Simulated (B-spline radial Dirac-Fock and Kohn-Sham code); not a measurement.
Magnetic form factor of the 4f shell of Ra³⁷⁺

System: the Ra³⁷⁺ ion, configuration [Kr] 4d10 4f5.

Model: Dirac-Fock densities. Program: an atomic code on a B-spline grid. ⟨j_K⟩ is the integral of the 4f radial density with the spherical Bessel function j_K(4πsr), s = sin θ/λ.

Hund's rules give S = 5/2, L = 5, J = 5/2 for 4f5, so g = 0.286, and the dipole approximation is F = ⟨j0⟩ + C₂⟨j2⟩ with C₂ = (2 − g)/g = 6.000.

```
s (Å⁻¹)    ⟨j0⟩    ⟨j2⟩    ⟨j4⟩    ⟨j6⟩  F (dipole)
      0  1.0000  0.0000  0.0000  0.0000      1.0000
   0.05  0.9977  0.0009  0.0000  0.0000      1.0033
    0.1  0.9907  0.0037  0.0000  0.0000      1.0130
   0.15  0.9792  0.0083  0.0000  0.0000      1.0289
    0.2  0.9633  0.0146  0.0001  0.0000      1.0507
   0.25  0.9432  0.0224  0.0002  0.0000      1.0778
    0.3  0.9192  0.0317  0.0004  0.0000      1.1097
   0.35  0.8917  0.0423  0.0007  0.0000      1.1456
    0.4  0.8608  0.0540  0.0012  0.0000      1.1846
   0.45  0.8271  0.0665  0.0019  0.0000      1.2260
    0.5  0.7908  0.0797  0.0029  0.0001      1.2688
    0.6  0.7126  0.1071  0.0056  0.0002      1.3551
    0.7  0.6295  0.1345  0.0096  0.0004      1.4364
    0.8  0.5447  0.1603  0.0151  0.0009      1.5062
    0.9  0.4612  0.1831  0.0219  0.0016      1.5596
      1  0.3815  0.2019  0.0301  0.0028      1.5928
    1.1  0.3075  0.2161  0.0393  0.0044      1.6040
    1.2  0.2405  0.2254  0.0493  0.0065      1.5928
    1.4  0.1303  0.2296  0.0699  0.0125      1.5081
    1.6  0.0522  0.2177  0.0889  0.0207      1.3582
```

Radial moments of the shell: ⟨r²⟩ = 0.1267, ⟨r⁴⟩ = 0.02584, ⟨r⁶⟩ = 0.007767 in powers of bohr.

Values without a named source are computed, but for edge energies of neutral atoms, which are taken from tables.
